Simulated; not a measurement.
A set of 12 reactions (bond dissociation), with CCSD(T)/CBS values in kJ/mol:

| reaction | ΔE |
| --- | --- |
| `[SH][Al]([SH])[SH]` → `[SH][Al][SH]`• + `[SH]`• | 403.8 |
| `C[Te]C` → `[CH2][Te]C`• + H• | 439.9 |
| `FCOCF` → `[CH2]F`• + `[O]CF`• | 412.9 |
| `CO[SiH](O)[SiH3]` → H• + `CO[Si](O)[SiH3]`• | 404.8 |
| `CB(C)[SiH3]` → `C[B]C`• + `[SiH3]`• | 366.5 |
| `C[O][In]([CH3])[O]C` → `[CH3]`• + `C[O][In][O]C`• | 287.5 |
| `CO[CH2][AlH][CH3]` → `[CH2][AlH][CH3]`• + `C[O]`• | 331.6 |
| `O[SiH2]O[SiH2]F` → `[OH]`• + `F[SiH2]O[SiH2]`• | 574.0 |
| `[CH3][Al]([F])[F]` → `[F][Al][F]`• + `[CH3]`• | 371.8 |
| `CN[SiH](N)N` → `C[NH]`• + `N[SiH]N`• | 461.0 |
| `CCC(C)(C)S` → `CC[C](C)C`• + `[SH]`• | 326.0 |
| `C[O][SnH]([CH3])[NH2]` → `[CH3]`• + `C[O][SnH][NH2]`• | 311.8 |

Program: an electronic-structure code. Geometries: PBE0-D4/def2-TZVP. ΔE: electronic, gas phase. CCSD(T)/CBS is the MP2 limit (def2-TZVPP, def2-QZVPP) plus CCSD(T) − MP2 in def2-TZVPP, frozen cores. This one scheme is used for every species, atoms too. DFT in def2-TZVPP. B3LYP here is the variant with VWN-RPA as its local correlation; programs differ in this. Open shells (•) are unrestricted, without spin–orbit coupling. Elements past krypton have def2 core potentials. For In, Sn, Te outer-core shells are correlated without core-valence functions, so the limit isn't a true one: a few kJ/mol of doubt a bond, and 10 to 20 or more in all where bonds break to atoms. Each species was taken in one conformer, which may not be the lowest.

(1) Give the mean, mean absolute and largest difference (level minus CCSD(T)/CBS, kJ/mol) for: PBE-D4, r2SCAN-D4, B3LYP-D4, ωB97X-V, ωB97M-V, PBE0, B3LYP, HF/def2-TZVPP, MP2/def2-TZVPP, SCS-MP2/def2-TZVPP, CCSD(T)/def2-TZVPP, MP2/def2-QZVPP, SCS-MP2/def2-QZVPP, HF/CBS(def2). (Estimate.)

The largest T1 diagnostic in the set is 0.022, for `C[O][In][O]C`• (customary mark 0.045).

CCSD(T)/CBS is a level of theory with its own doubt, and the functionals carry their triple-zeta basis error, so these figures describe this set and don't rank the functionals.

## Answers

(1) Computed: 
```csv
level,mean,mean absolute,largest
PBE-D4,-24.1,24.1,-36.1
r2SCAN-D4,-35.0,35.0,-50.0
B3LYP-D4,-27.9,27.9,-42.3
ωB97X-V,-5.7,6.9,-15.7
ωB97M-V,-3.4,5.8,-13.3
PBE0,-27.9,27.9,-37.3
B3LYP,-38.1,38.1,-58.3
HF/def2-TZVPP,-125.6,125.6,-177.0
MP2/def2-TZVPP,7.3,11.8,28.1
SCS-MP2/def2-TZVPP,2.1,5.2,17.8
CCSD(T)/def2-TZVPP,-10.7,10.7,-16.5
MP2/def2-QZVPP,13.2,15.5,33.7
SCS-MP2/def2-QZVPP,8.8,8.8,24.0
HF/CBS(def2),-126.3,126.3,-177.2
```

Wall times of runs on species here (2 to 18 atoms): PBE-D4/def2-TZVPP single point (31 runs), 0.45 to 12 s each on 2 to 4 threads, plus one NVIDIA H100 GPU for 6 of the runs; B97M-V/def2-TZVPP single point (27 runs), 0.96 to 19 s each on 2 to 4 threads, plus one NVIDIA H100 GPU for 4 of the runs; MP2/def2-QZVPP single point (23 runs), 3.5 to 38 s each on 2 to 4 threads, plus one NVIDIA H100 GPU for 7 of the runs; PBE0-D4/def2-TZVP vibrational analysis (26 runs), 2.7 s to 5.5 min each on 2 to 4 threads, plus one NVIDIA H100 GPU for 3 of the runs. They ran on various AMD EPYC, Arm Neoverse and Intel Xeon processors (where recorded). Some hosts and some GPUs were shared with other jobs. The program was a development build.
